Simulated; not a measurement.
A set of 12 reactions (group exchange), with CCSD(T)/CBS values in kJ/mol:

```tsv
reaction	ΔE
`FB(S)S` + `CF` → `FBS` + `FCS`	102.8
`OB([SiH3])OCF` + CH₄ → `CB(O)OCF` + SiH₄	-31.7
`C#CCNC#C` + `C#[C][GaH][CH3]` → `C#[C][Ga]([CH3])[C]#C` + `C#CNC`	-70.8
`[ZnH][SiH]1N[SiH2]1` + `C=O` → `O=C[SiH]1N[SiH2]1` + `[ZnH2]`	38.4
`C[SiH2]/C(Cl)=C\F` + `F[B]([AlH2])[SiH3]` → `C[SiH2][B]([AlH2])[SiH3]` + `F/C=C(\F)Cl`	218.1
`[BH2][Ga]([OH])[F]` + `OC1CC1` → `BC1(O)CC1` + `[OH][GaH][F]`	-27.6
`F[CH2][InH][I]` + `OC(O)F` → `[F][InH][I]` + `OC(O)CF`	-111.7
`[NH2][AlH2]` + `N[SiH]([SiH3])Cl` → `[NH2][AlH][SiH]([SiH3])Cl` + NH₃	48.0
`C#C[TeH]` + `[F][GeH]([F])[F]` → `C#[C][Ge]([F])([F])[F]` + H₂Te	-35.8
`[SiH3][O][Al]([SH])[Cl]` + `C[CH](N)[GaH2]` → `[SiH3][O][Al]([Cl])[GaH2]` + `CC(N)S`	96.7
`FB[SiH3]` + `C=CC(=C)O` → `C=C(O)B[SiH3]` + `C=CF`	176.7
`[BH2][AlH][OH]` + `COCF` → `CO[CH2][AlH][OH]` + `BF`	-198.0
```

Program: an electronic-structure code. Geometries: PBE0-D4/def2-TZVP. ΔE: electronic, gas phase. CCSD(T)/CBS adds triple-zeta CCSD(T) − MP2 to the extrapolated MP2 energy (def2 sets, frozen cores). This one scheme is used for every species. Double bonds are as drawn, so ΔE can hold a change between cis and trans. Functionals use def2-TZVPP. def2 core potentials past Kr. For Ga, Ge, I, In, Te outer-core shells are correlated without core-valence functions, which leaves a few kJ/mol of doubt a bond. Scalar relativity is left out up to krypton. One conformer a species, not always the lowest. Close contacts that the SMILES don't draw, and that count in the energies: Ga···N 2.54 Å in `C[CH](N)[GaH2]`.

(1) Give the mean, mean absolute and largest difference (level minus CCSD(T)/CBS, kJ/mol) for: r2SCAN-D4, B2PLYP, PBE, r2SCAN, HF/def2-TZVPP, MP2/def2-TZVPP, SCS-MP2/def2-TZVPP, CCSD/def2-TZVPP, CCSD(T)/def2-TZVPP, HF/def2-QZVPP, SCS-MP2/def2-QZVPP, HF/CBS(def2), MP2/CBS(def2), CCSD/CBS(def2). (Estimate.)

The largest T1 diagnostic in the set is 0.016, for `[ZnH2]` (customary mark 0.02).

CCSD(T)/CBS is a level of theory with its own doubt, and the functionals carry their triple-zeta basis error, so these figures describe this set and don't rank the functionals.

Results:

(1) Computed: 
```csv
level,mean,mean absolute,largest
r2SCAN-D4,-1.6,5.9,-16.0
B2PLYP,0.8,2.6,6.8
PBE,-2.1,10.8,-21.7
r2SCAN,-1.3,5.6,-15.4
HF/def2-TZVPP,4.4,12.5,36.9
MP2/def2-TZVPP,0.7,6.6,-12.6
SCS-MP2/def2-TZVPP,0.9,4.2,9.8
CCSD/def2-TZVPP,0.5,4.1,9.2
CCSD(T)/def2-TZVPP,-0.6,2.7,9.4
HF/def2-QZVPP,4.0,12.2,34.9
SCS-MP2/def2-QZVPP,1.1,3.8,10.3
HF/CBS(def2),4.0,12.2,34.6
MP2/CBS(def2),1.3,6.6,-13.5
CCSD/CBS(def2),1.1,2.3,9.7
```

Wall times of runs on species here (3 to 15 atoms): PBE0-D4/def2-TZVPP single point (48 runs), 0.25 to 7 s each on 2 to 4 threads, plus one NVIDIA H100 GPU for one of the runs; CCSD(T)/def2-QZVPP single point (9 runs), 3 s to 3.1 min each on 2 threads; PBE0-D4/def2-TZVP relaxation (48 runs), 0.85 s to 2.3 min each on 2 to 4 threads, plus one NVIDIA H100 GPU for 3 of the runs; PBE0-D4/def2-TZVP vibrational analysis (38 runs), 1.5 s to 3.9 min each on 2 to 4 threads, plus one NVIDIA H100 GPU for one of the runs. They ran on various AMD EPYC, Arm Neoverse and Intel Xeon processors (where recorded). Some hosts and some GPUs were shared with other jobs. The program was a development build.
